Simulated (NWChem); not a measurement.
```csv
,SMILES,formula,geometry optimised at
A,[TiH4],TiH4,PBE0/def2-SVP
B,CO[Si]Cl,"CH3ClOSi, singlet",PBE0/def2-SVP
C,[NH]=[Nb]([F])([F])[F],NbNHF3,PBE0/def2-SVP
D,[PH2][Al]([PH2])[PH2],AlP3H6,B3LYP/6-31G* (spherical d)
```

Problem. Rank by dipole moment, lowest first, as NWChem gives it at PW6B95/def2-SVP; def2 core potentials past Kr. Flexible species stand in one conformer each, which need not be the lowest.

Solution. A (0.00 D), D (0.77 D), C (1.32 D), B (1.62 D)
